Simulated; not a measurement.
The numbers below are computed, except where a source is named.
Hs+, configuration [Rn] 5f14 6d5 7s2 (the NIST ground configuration). Level of theory: scalar-relativistic Kohn-Sham, PBE, spin-unpolarised, spherical densities, point nucleus; hard spherical wall at 3.5 bohr (a radial shooting solver on a logarithmic mesh with Libxc functionals).

Unscreened Slater integrals over Kohn-Sham orbitals (hartree). Empty in this configuration: 7p.

| integral | value |
|---|---|
| F0(7s,7s) | 0.43306 |
| F0(7s,6d) | 0.46265 |
| G2(7s,6d) | 0.18257 |
| F0(7s,5f) | 0.53278 |
| G3(7s,5f) | 0.032937 |
| F0(7s,6p) | 0.49760 |
| G1(7s,6p) | 0.076724 |
| F0(7s,7p) | 0.41845 |
| G1(7s,7p) | 0.24748 |
| F0(6d,6d) | 0.51437 |
| F2(6d,6d) | 0.28621 |
| F4(6d,6d) | 0.19514 |
| F0(6d,5f) | 0.62734 |
| F2(6d,5f) | 0.19115 |
| F4(6d,5f) | 0.095821 |
| G1(6d,5f) | 0.072728 |
| G3(6d,5f) | 0.062608 |
| G5(6d,5f) | 0.049649 |
| F0(6d,6p) | 0.57662 |
| F2(6d,6p) | 0.28907 |
| G1(6d,6p) | 0.32526 |
| G3(6d,6p) | 0.20544 |
| F0(6d,7p) | 0.44386 |
| F2(6d,7p) | 0.21568 |
| G1(6d,7p) | 0.10693 |
| G3(6d,7p) | 0.098285 |
| F0(5f,5f) | 1.1247 |
| F2(5f,5f) | 0.56914 |
| F4(5f,5f) | 0.37735 |
| F6(5f,5f) | 0.27953 |
| F0(5f,6p) | 0.80941 |
| F2(5f,6p) | 0.32991 |
| G2(5f,6p) | 0.17178 |
| G4(5f,6p) | 0.13376 |
| F0(5f,7p) | 0.51947 |
| F2(5f,7p) | 0.13163 |
| G2(5f,7p) | 0.039436 |
| G4(5f,7p) | 0.036243 |
| F0(6p,6p) | 0.69186 |
| F2(6p,6p) | 0.37869 |
| F0(6p,7p) | 0.47920 |
| F2(6p,7p) | 0.18336 |
| G0(6p,7p) | 0.039677 |
| G2(6p,7p) | 0.059153 |
| F0(7p,7p) | 0.40830 |
| F2(7p,7p) | 0.23060 |

Derived for the open shells (J is the average intra-shell exchange parameter used in DFT+U). 6d: Racah B = F2/49 - 5 F4/441 = 0.003628 hartree, C = 35 F4/441 = 0.01549 hartree, C/B = 4.27, F4/F2 = 0.682, J = (F2 + F4)/14 = 0.03438 hartree.

Time and hardware: the run behind this took 0.22 s on one thread (processor not recorded).
